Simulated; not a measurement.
Two structures of C2H11NSi, singlet, reached by relaxing down either side of one saddle point (PBE0-D4/def2-TZVP). Energies are electronic, without zero-point energy. Computed with an electronic-structure code (basis: def2-TZVPP and def2-QZVPP); correlated methods freeze the cores. Extrapolation: Hartree–Fock as exp(−7.88 √X), correlation as X^−2.97. First:

```
15
angstrom
Si -1.4759 -1.1097 0.3903
C 0.0601 -1.3899 1.4167
H -1.8021 0.3355 0.2494
H -1.3719 -1.7225 -0.9602
H -2.6445 -1.7451 1.0695
H 1.4556 0.3069 -1.8911
N 0.6637 0.6090 -1.3382
C 0.9680 1.8362 -0.6221
H 0.2384 -2.4585 1.5578
H -0.0436 -0.9323 2.4033
H 0.9219 -0.9527 0.9115
H -0.1065 0.7492 -1.9793
H 1.2370 2.6920 -1.2564
H 1.7962 1.6583 0.0678
H 0.1038 2.1234 -0.0188
```

Second:

```csv
atom,x (Å),y (Å),z (Å)
Si1,-1.9475,0.1488,-0.5290
C2,1.4991,-1.7250,1.1362
H3,-2.9918,1.2188,-0.5676
H4,-2.3947,-0.9656,-1.4040
H5,-1.8411,-0.2964,0.8865
H6,1.0159,-1.2248,0.2966
N7,-0.3895,0.6294,-1.0681
C8,0.4003,1.6351,-0.3901
H9,0.8497,-2.5161,1.5109
H10,1.6841,-1.0043,1.9331
H11,2.4464,-2.1573,0.8136
H12,-0.1955,0.5606,-2.0543
H13,1.4669,1.4888,-0.5828
H14,0.2570,1.5434,0.6900
H15,0.1407,2.6644,-0.6708
```

(1) Which bonds change from the first to the second?

(2) Give the saddle point's structure and its height above each. (To be estimated.)

The T1 diagnostic stays at or below 0.011.

Results:

(1) CH₆Si ([CH3][SiH3]) + CH₅N ([CH3][NH2]) → CH₇NSi ([CH3][NH][SiH3]) + CH₄; bonds formed: Si1–N7, C2–H6; bonds broken: Si1–C2, H6–N7.

(2) Computed: 2.197 eV above the first and 2.657 eV above the second (CCSD(T) at an estimated basis limit (MP2 extrapolated from triple and quadruple zeta, plus CCSD(T) − MP2 in triple zeta)).
Si1  (-1.223, -0.429, -0.050)
C2  (0.698, -1.539, 0.822)
H3  (-2.276, 0.439, -0.721)
H4  (-1.541, -1.759, -0.623)
H5  (-1.490, -0.132, 1.377)
H6  (0.743, -0.375, -0.226)
N7  (0.212, 0.473, -0.832)
C8  (0.449, 1.838, -0.369)
H9  (-0.005, -2.197, 1.339)
H10  (1.315, -1.075, 1.603)
H11  (1.349, -2.199, 0.231)
H12  (0.231, 0.400, -1.844)
H13  (1.341, 2.258, -0.836)
H14  (0.605, 1.814, 0.712)
H15  (-0.406, 2.483, -0.582)
(Å)

Labels in which every atom is bracketed show which atoms are joined, not bond orders.

For scale, one of the runs: CCSD(T)/def2-TZVPP, 289 basis functions, launched by `dft run in.yaml --threads 8 --pin off --events-out ev --progress --plain --max-ram 19148MiB`. Time: 99 s of wall clock on 8 CPU threads of an Arm Neoverse V2; the host was shared. Peak host memory: 9 GiB.
